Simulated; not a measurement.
Reaction (ligand exchange at a Ga–C bond): `C[C](=O)[GaH2]` + `PS` → `S[PH][GaH2]` + acetaldehyde

Computed with an electronic-structure code on PBE0-D4/def2-TZVP structures; ΔE is electronic, products minus reactants. CCSD(T)/CBS adds triple-zeta CCSD(T) − MP2 to the extrapolated MP2 energy (def2 sets, frozen cores). This one scheme is used for every species. DFT in def2-TZVPP. For Ga outer-core shells are correlated without core-valence functions, which leaves a few kJ/mol of doubt a bond. Scalar relativity is left out up to krypton. One conformer a species, not always the lowest. Close contacts that the SMILES don't draw, and that count in the energies: Ga···S 2.53 Å in `S[PH][GaH2]`.

```
         level  ΔE (kJ/mol)
  CAM-B3LYP-D4        -71.7
        B2PLYP        -75.8
          BLYP        -64.4
       r2SCAN0        -86.5
   HF/def2-SVP        -71.9
 HF/def2-QZVPP        -64.7
MP2/def2-QZVPP        -86.8
 MP2/CBS(def2)        -87.9
```

Task: What does CCSD(T)/CBS give? (Estimate.)

Result: The calculation gave: -83.3 kJ/mol. The listed levels differ from it by 11.6, 7.5, 18.9, -3.2, 11.4, 18.6, -3.5, -4.6 kJ/mol.

Largest T1 diagnostic among the species: 0.017.

The D4 term adds −4.7 kJ/mol with B3LYP and −2.3 kJ/mol with PBE0; it sums over pairs of atoms, weighted by their polarisabilities, and B3LYP, whose exchange is more repulsive, gets the larger term. Leaving LDA and LC-ωPBE aside and taking each functional with its dispersion term where it has one, the values, not all of them listed here, spread over 18.2 kJ/mol, from PBE-QIDH to BLYP-D4. LDA lies −8.6 kJ/mol from PBE without D4. From PBE to PBE0 (25 % exact exchange), in def2-TZVPP and without D4, ΔE moves by −5.0 kJ/mol.

B3LYP here is the variant with VWN-RPA as its local correlation; programs differ in this.

CCSD(T)/CBS has its own doubt, a few kJ/mol and more with outer-core shells, so smaller differences from it don't rank the levels.

Wall times of runs on species here (5 to 9 atoms): CCSD(T)/def2-SVP single point (4 runs), 0.35 to 8 s each on 2 to 4 threads; LC-wPBE/def2-TZVPP single point (4 runs), 0.8 to 3.3 s each on 2 to 4 threads; CAM-B3LYP-D4/def2-TZVPP single point (4 runs), 0.9 to 4.4 s each on 2 to 4 threads; CCSD(T)/def2-TZVPP single point (4 runs), 4.2 s to 2.5 min each on 2 to 4 threads; MP2/def2-QZVPP single point (2 runs), 7.5 to 27 s each on 2 threads; CCSD(T)/def2-QZVPP single point, 47 s on 2 threads. They ran on various AMD EPYC and Arm Neoverse processors. The hosts were shared, so the times are rough. The program was a development build.
